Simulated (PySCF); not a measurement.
PySCF input (TPSS/def2-TZVPD):

```python
from pyscf import gto, scf, dft

mol = gto.M(
    atom='''
    B     0.27170777   -0.54499076    0.28582818
    O     0.88498575    0.13843838   -0.76103193
    H     0.32900649    0.91856016   -1.04963488
    O    -0.94804612   -0.01195205    0.69469437
    H    -1.18306239    0.79450303    0.15119445
    ''',
    basis='def2-tzvpd',
    charge=-1,
    spin=0,
    verbose=4,
)

mf = dft.RKS(mol, xc='tpss').density_fit(auxbasis='def2-universal-jkfit')
mf.grids.level = 3
mf.conv_tol = 1e-9
mf.max_cycle = 100
mf.max_memory = 1500
mf.kernel()
if not mf.converged:
    mf = mf.newton()
    mf.kernel(mf.make_rdm1())
mf.analyze()
```

Output:

```
PySCF version 2.14.0

[INPUT] verbose = 4
[INPUT] num. atoms = 5
[INPUT] num. electrons = 24
[INPUT] charge = -1
[INPUT] spin (= nelec alpha-beta = 2S) = 0
[INPUT] symmetry False subgroup None
[INPUT] Mole.unit = angstrom
[INPUT] Symbol           X                Y                Z      unit          X                Y                Z       unit  Magmom
[INPUT]  1 B      0.271707770000  -0.544990760000   0.285828180000 AA    0.513453271216  -1.029883276819   0.540136978883 Bohr   0.0
[INPUT]  2 O      0.884985750000   0.138438380000  -0.761031930000 AA    1.672380691643   0.261610623328  -1.438141919749 Bohr   0.0
[INPUT]  3 H      0.329006490000   0.918560160000  -1.049634880000 AA    0.621732159304   1.735827131337  -1.983522453991 Bohr   0.0
[INPUT]  4 O     -0.948046120000  -0.011952050000   0.694694370000 AA   -1.791547520257  -0.022586101127   1.312782099577 Bohr   0.0
[INPUT]  5 H     -1.183062390000   0.794503030000   0.151194450000 AA   -2.235663905373   1.501393131837   0.285716102054 Bohr   0.0

nuclear repulsion = 59.8432889988688
number of shells = 51
number of NR pGTOs = 184
number of NR cGTOs = 135
basis = def2-tzvpd
ecp = {}

******** <class 'pyscf.df.df_jk.DFRKS'> ********
method = DFRKS
initial guess = minao
damping factor = 0
level_shift factor = 0
DIIS = <class 'pyscf.scf.diis.CDIIS'>
diis_start_cycle = 1
diis_space = 8
diis_damp = 0
SCF conv_tol = 1e-09
SCF conv_tol_grad = None
SCF max_cycles = 100
direct_scf = False
XC library pyscf.dft.libxc version 7.1.2
    S. Lehtola, C. Steigemann, M. J. T. Oliveira, and M. A. L. Marques,  SoftwareX 7, 1–5 (2018)
XC functionals = tpss
    J. Tao, J. P. Perdew, V. N. Staroverov, and G. E. Scuseria,  Phys. Rev. Lett. 91, 146401 (2003)
    J. P. Perdew, J. Tao, V. N. Staroverov, and G. E. Scuseria,  J. Chem. Phys. 120, 6898 (2004)
    J. Tao, J. P. Perdew, V. N. Staroverov, and G. E. Scuseria,  Phys. Rev. Lett. 91, 146401 (2003)
    J. P. Perdew, J. Tao, V. N. Staroverov, and G. E. Scuseria,  J. Chem. Phys. 120, 6898 (2004)
radial grids:
    Treutler-Ahlrichs [JCP 102, 346 (1995); DOI:10.1063/1.469408] (M4) radial grids

becke partition: Becke, JCP 88, 2547 (1988); DOI:10.1063/1.454033
pruning grids: <function nwchem_prune>
grids dens level: 3
symmetrized grids: False
atomic radii adjust function: <function treutler_atomic_radii_adjust>
small_rho_cutoff = 0
Set gradient conv threshold to 3.16228e-05
Initial guess from minao.
tot grids = 61832
init E= -176.798630231392
  HOMO = -0.195983027617419  LUMO = -0.0555607608355999  gap/eV = 3.82108
cycle= 1 E= -176.358832049429  delta_E= 0.44  |g|= 1.12  |ddm|= 1.72
  HOMO = 0.149525203225569  LUMO = 0.185213273949656  gap/eV = 0.97112
cycle= 2 E= -174.203754859827  delta_E= 2.16  |g|= 3.08  |ddm|=   85
[...]
cycle= 12 E= -176.638685526371  delta_E= -2.58e-11  |g|= 1.59e-06  |ddm|= 6.07e-05
  HOMO = 0.0483954756572054  LUMO = 0.121303868239973  gap/eV = 1.98394
Extra cycle  E= -176.638685526369  delta_E= 2.19e-12  |g|= 3.35e-06  |ddm|= 7.24e-05
converged SCF energy = -176.638685526369
**** SCF Summaries ****
Total Energy =                        -176.638685526368988
Nuclear Repulsion Energy =              59.843288998868843
One-electron Energy =                 -365.100159428120037
Two-electron Energy =                  128.618184902882206
Two-electron Coulomb Energy =          150.765935134417703
DFT Exchange-Correlation Energy =      -22.147750231535490
HOMO-LUMO gap [eV] =                     1.983938414667406
**** MO energy ****
MO #1   energy= -18.7012426273304  occ= 2
MO #2   energy= -18.7012283860332  occ= 2
MO #3   energy= -6.41073369566761  occ= 2
MO #4   energy= -0.769462282000159 occ= 2
MO #5   energy= -0.725350301138175 occ= 2
MO #6   energy= -0.303867366426502 occ= 2
MO #7   energy= -0.274716866674595 occ= 2
MO #8   energy= -0.192492996048159 occ= 2
MO #9   energy= -0.140956858109345 occ= 2
MO #10  energy= -0.0978019709734343 occ= 2
MO #11  energy= -0.0815328711957404 occ= 2
MO #12  energy= 0.0483954756572054 occ= 2
MO #13  energy= 0.121303868239973  occ= 0
MO #14  energy= 0.151883115271542  occ= 0
MO #15  energy= 0.157322209090798  occ= 0
MO #16  energy= 0.17859907823609   occ= 0
MO #17  energy= 0.199998467412466  occ= 0
MO #18  energy= 0.205695617924795  occ= 0
MO #19  energy= 0.2090978205437    occ= 0
MO #20  energy= 0.222904058901143  occ= 0
MO #21  energy= 0.23403760766303   occ= 0
MO #22  energy= 0.259192645116813  occ= 0
MO #23  energy= 0.260854338860766  occ= 0
MO #24  energy= 0.29121632328048   occ= 0
MO #25  energy= 0.333140990803594  occ= 0
MO #26  energy= 0.33400878655519   occ= 0
MO #27  energy= 0.337201788150295  occ= 0
MO #28  energy= 0.359687933729569  occ= 0
MO #29  energy= 0.360962530765119  occ= 0
MO #30  energy= 0.382393718064718  occ= 0
MO #31  energy= 0.388156403338413  occ= 0
MO #32  energy= 0.408499235540617  occ= 0
MO #33  energy= 0.4157642305667    occ= 0
MO #34  energy= 0.416044629561302  occ= 0
MO #35  energy= 0.440396490425968  occ= 0
MO #36  energy= 0.443899637206015  occ= 0
MO #37  energy= 0.456132779561167  occ= 0
MO #38  energy= 0.462644882532647  occ= 0
MO #39  energy= 0.52166709341526   occ= 0
MO #40  energy= 0.546618630982837  occ= 0
MO #41  energy= 0.553614335122289  occ= 0
MO #42  energy= 0.565390362577374  occ= 0
MO #43  energy= 0.650142101064568  occ= 0
MO #44  energy= 0.658798991235924  occ= 0
MO #45  energy= 0.669036503410446  occ= 0
MO #46  energy= 0.675435838211321  occ= 0
MO #47  energy= 0.688873537010789  occ= 0
MO #48  energy= 0.691633033528707  occ= 0
MO #49  energy= 0.717259809222668  occ= 0
MO #50  energy= 0.746252531860858  occ= 0
MO #51  energy= 0.800287149940434  occ= 0
MO #52  energy= 0.824958455929526  occ= 0
MO #53  energy= 0.869018088050992  occ= 0
MO #54  energy= 0.874688438166236  occ= 0
MO #55  energy= 0.889606258373149  occ= 0
MO #56  energy= 0.913547197006424  occ= 0
MO #57  energy= 0.917185196829236  occ= 0
MO #58  energy= 0.928615300497629  occ= 0
MO #59  energy= 0.983805766063607  occ= 0
MO #60  energy= 1.03456948194438   occ= 0
MO #61  energy= 1.0739769805976    occ= 0
MO #62  energy= 1.09106199012296   occ= 0
MO #63  energy= 1.1323843935727    occ= 0
MO #64  energy= 1.14625124677425   occ= 0
MO #65  energy= 1.16142950074529   occ= 0
MO #66  energy= 1.29263615117079   occ= 0
MO #67  energy= 1.30965916017071   occ= 0
MO #68  energy= 1.33061431810295   occ= 0
MO #69  energy= 1.50872872422047   occ= 0
MO #70  energy= 1.55804107051826   occ= 0
MO #71  energy= 1.6960445598607    occ= 0
MO #72  energy= 1.70311311797731   occ= 0
MO #73  energy= 1.71823643240314   occ= 0
MO #74  energy= 1.77758289414037   occ= 0
MO #75  energy= 1.81525005127541   occ= 0
MO #76  energy= 1.82979171190543   occ= 0
MO #77  energy= 1.90763169658585   occ= 0
MO #78  energy= 1.92232523826865   occ= 0
MO #79  energy= 2.02346586352868   occ= 0
MO #80  energy= 2.08822153249759   occ= 0
MO #81  energy= 2.16159474340133   occ= 0
MO #82  energy= 2.17214034220819   occ= 0
MO #83  energy= 2.17714356751216   occ= 0
MO #84  energy= 2.22547344932817   occ= 0
MO #85  energy= 2.38671742420022   occ= 0
MO #86  energy= 2.42616034763253   occ= 0
MO #87  energy= 2.44184702171145   occ= 0
MO #88  energy= 2.44722494324445   occ= 0
MO #89  energy= 2.46448158403223   occ= 0
MO #90  energy= 2.47539417196448   occ= 0
MO #91  energy= 2.56547948204659   occ= 0
MO #92  energy= 2.63090299896789   occ= 0
MO #93  energy= 2.65097601794436   occ= 0
MO #94  energy= 2.72960966023972   occ= 0
MO #95  energy= 2.78231784221886   occ= 0
MO #96  energy= 2.79772745255664   occ= 0
MO #97  energy= 2.96644958891443   occ= 0
MO #98  energy= 3.01775942161312   occ= 0
MO #99  energy= 3.08757684349453   occ= 0
MO #100 energy= 3.091232473225     occ= 0
MO #101 energy= 3.22488953081083   occ= 0
MO #102 energy= 3.2793338786701    occ= 0
MO #103 energy= 3.47360657142717   occ= 0
MO #104 energy= 3.54068075411095   occ= 0
MO #105 energy= 3.86747818101406   occ= 0
MO #106 energy= 3.8853786044884    occ= 0
MO #107 energy= 4.11475233294198   occ= 0
[...]
```
